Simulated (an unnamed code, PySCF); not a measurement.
Energy difference 2 R1 → P1, each structure at its B3LYP-D3(BJ)/def2-SVP stationary point, reached from a drawn start (curvature not checked).
R1, C8H10 (SMILES CCc1ccccc1) (charge 0, multiplicity 1):
```csv
atom,x (Å),y (Å),z (Å)
C,2.4940,-0.0022,-0.5454
C,1.5995,-0.3877,0.6409
C,0.1330,-0.1525,0.3618
C,-0.6552,-1.1499,-0.2319
C,-1.9984,-0.9181,-0.5379
C,-2.5786,0.3215,-0.2547
C,-1.8052,1.3243,0.3366
C,-0.4625,1.0869,0.6403
H,2.3732,1.0631,-0.7987
H,3.5574,-0.1819,-0.3196
H,2.2311,-0.5860,-1.4418
H,1.7599,-1.4499,0.8900
H,1.9012,0.1909,1.5298
H,-0.2086,-2.1235,-0.4539
H,-2.5960,-1.7102,-0.9963
H,-3.6297,0.5040,-0.4907
H,-2.2509,2.2956,0.5658
H,0.1359,1.8756,1.1056
```
P1, C16H20 (SMILES CCc1ccccc1.CCc1ccccc1) (charge 0, multiplicity 1):
```xyz
36

C      3.833     0.308    -1.638
C      2.701     0.018    -0.643
C      1.339     0.353    -1.201
C      0.604    -0.598    -1.923
C     -0.634    -0.276    -2.485
C     -1.160     1.009    -2.332
C     -0.441     1.965    -1.610
C      0.796     1.637    -1.052
H      3.846     1.373    -1.920
H      4.816     0.057    -1.209
H      3.704    -0.275    -2.563
H      2.723    -1.045    -0.354
H      2.864     0.590     0.284
H      1.005    -1.608    -2.038
H     -1.193    -1.034    -3.040
H     -2.131     1.262    -2.766
H     -0.848     2.971    -1.477
H      1.349     2.387    -0.479
C     -3.833    -0.308     1.638
C     -2.701    -0.018     0.643
C     -1.339    -0.353     1.201
C     -0.604     0.598     1.923
C      0.634     0.276     2.485
C      1.160    -1.009     2.332
C      0.441    -1.965     1.610
C     -0.796    -1.637     1.052
H     -3.846    -1.373     1.920
H     -4.816    -0.057     1.209
H     -3.704     0.275     2.563
H     -2.723     1.045     0.354
H     -2.864    -0.590    -0.284
H     -1.005     1.608     2.038
H      1.193     1.034     3.040
H      2.131    -1.262     2.766
H      0.848    -2.971     1.477
H     -1.349    -2.387     0.479
```

```json
[
 {"level": "HF/cc-pVDZ", "reaction energy (kcal/mol)": "5.10"},
 {"level": "HF/cc-pVTZ", "reaction energy (kcal/mol)": "5.98"},
 {"level": "PBE/def2-TZVPP", "reaction energy (kcal/mol)": "2.03"},
 {"level": "PBE-D3(BJ)/def2-TZVPP", "reaction energy (kcal/mol)": "-4.40"},
 {"level": "PBE-D4/def2-TZVPP", "reaction energy (kcal/mol)": "-4.71"},
 {"level": "r2SCAN/def2-TZVPP", "reaction energy (kcal/mol)": "-1.46"},
 {"level": "r2SCAN-D4/def2-TZVPP", "reaction energy (kcal/mol)": "-4.62"},
 {"level": "B3LYP-D3(BJ)/def2-TZVPP", "reaction energy (kcal/mol)": "-5.21"},
 {"level": "PBE0/def2-TZVPP", "reaction energy (kcal/mol)": "1.89"},
 {"level": "PBE0-D4/def2-TZVPP", "reaction energy (kcal/mol)": "-4.66"},
 {"level": "wB97X-V/def2-TZVPP", "reaction energy (kcal/mol)": "-4.76"},
 {"level": "wB97M-V/def2-TZVPP", "reaction energy (kcal/mol)": "-5.20"},
 {"level": "MP2/cc-pVTZ", "reaction energy (kcal/mol)": "-8.02"},
 {"level": "SCS-MP2/cc-pVDZ", "reaction energy (kcal/mol)": "-4.38"}
]
```

P less R. No zero-point or thermal terms. One arrangement of each flexible species, with no search for the lowest. No counterpoise correction.

Cores are frozen in the correlated methods.

Programs: the unnamed code with Gaussian orbitals; PySCF for the D3/D4 terms. All values are computed, each at the level named.
